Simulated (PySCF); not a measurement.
# Electron correlation in Cs⁻ (caesium, charge -1)

[Xe] 6s2, closed-shell 1S. All numbers are calculated (PySCF 2.14, scalar relativity through the core potential, in def2-TZVPPD with the def2 core potential (46 electrons)). Frozen: 5s2 5p6; 2 electrons correlated.

With two correlated electrons CCSD is exact within the correlated space (frozen core and kept virtual orbitals).

```
level  correlation energy (mhartree)
 CCSD                         -20.06
```

Diagnostics: T1 = 0.015, D1 = 0.0219, largest double amplitude 0.186.

A double-excitation amplitude exceeds 0.15, a sign of near-degeneracy.

Cost of the coupled-cluster step: of the order of 0.15 core-seconds, for 2 correlated electrons.
